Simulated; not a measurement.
Mulliken charges of C2H4GaIO, SMILES `[I][GaH][CH]1CO1` from B3LYP/def2-TZVPP (PBE0-D4/def2-TZVP geometry).

```csv
atom,x (Å),y (Å),z (Å),charge (e)
I1,-2.365,1.904,-0.353,-0.241
Ga2,0.068,1.627,0.108,0.327
C3,0.711,-0.216,-0.124,-0.029
C4,-0.190,-1.354,0.128,0.009
O5,0.107,-0.962,-1.188,-0.340
H6,0.862,2.895,0.550,-0.011
H7,1.776,-0.420,-0.011,0.102
H8,0.245,-2.301,0.441,0.093
H9,-1.214,-1.172,0.448,0.089
```

Task: By hand: the dipole of these point charges (1 e Å = 4.8032 D).

Result: Σ q r = (0.620, 0.001, 0.603) e Å, of length 0.865 e Å = 4.15 D.

Task: How does the dipole of the full density compare? (Best estimate.)

Result: The calculation gave: (0.382, -0.122, 0.375) e Å, 2.64 D; the point charges give 1.57 times that, at 13° from its direction.

Point charges leave out the atoms' own dipoles, such as those of lone pairs, and Mulliken's split depends on the basis, so the two needn't agree.

B3LYP here is the variant with VWN-RPA as its local correlation; programs differ in this.

Wall-clock times of runs on this molecule (9 atoms): PBE0-D4/def2-TZVPP single point, 4.4 s; PBE0-D4/def2-TZVP relaxation, 1.8 min; PBE0-D4/def2-TZVP vibrational analysis, 3.2 min. They ran on 4 threads of Arm Neoverse V1. The hosts were shared, and the program was a development build.
